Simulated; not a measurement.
Rn44+, 42 electrons, occupied as [Kr] 4d6.

Method: scalar-relativistic Kohn-Sham, SCAN, spin-polarised, spherical densities, finite nucleus; open shells are filled with parallel spins first (spin-orbit coupling, left out, can overturn this in heavy ions); meta-GGA in the generalised Kohn-Sham scheme; Fermi nuclear charge, rms radius 5.6915 fm; computed with a radial shooting solver on a logarithmic mesh with Libxc functionals.

Energy parts (eV):
| part | energy |
|---|---|
| total | -606340.22 |
| kinetic | 699808.89 |
| electron-nucleus | -1430341.88 |
| Hartree | 133363.63 |
| exchange-correlation | -9170.85 |

Orbitals (lengths in bohr, moments of r in powers of bohr; r(90%) holds 90 % of the orbital's charge):
orbital  occ.  eigenvalue (eV)  r(90%)
1s up       1        -100725.3  0.0277
1s down     1        -100725.0  0.0277
2s up       1        -20064.48  0.0985
2s down     1        -20060.45  0.0985
2p up       3        -17328.55  0.0947
2p down     3        -17324.46  0.0947
3s up       1        -6447.550   0.237
3s down     1        -6444.797   0.237
3p up       3        -5666.303   0.245
3p down     3        -5663.062   0.245
3d up       5        -4930.701   0.229
3d down     5        -4925.837   0.229
4s up       1        -2866.015   0.467
4s down     1        -2848.932   0.468
4p up       3        -2581.994   0.491
4p down     3        -2565.408   0.492
4d up       5        -2289.319   0.500
4d down     1        -2272.848   0.501

The highest occupied level is 4d down at -2272.8 eV. For comparison, the ionisation energy in NIST's Atomic Spectra Database is 2293 eV (theoretical). In exact Kohn-Sham theory the highest level is minus the ionisation energy, but local and semilocal functionals leave it too shallow, through self-interaction and a potential that decays too fast; potentials with the right tail come closer. The electron density at the nucleus is 4.093e+06 e/bohr^3 (large components only).

Timing: the run behind this took 0.18 s of wall time on one thread (processor not recorded).
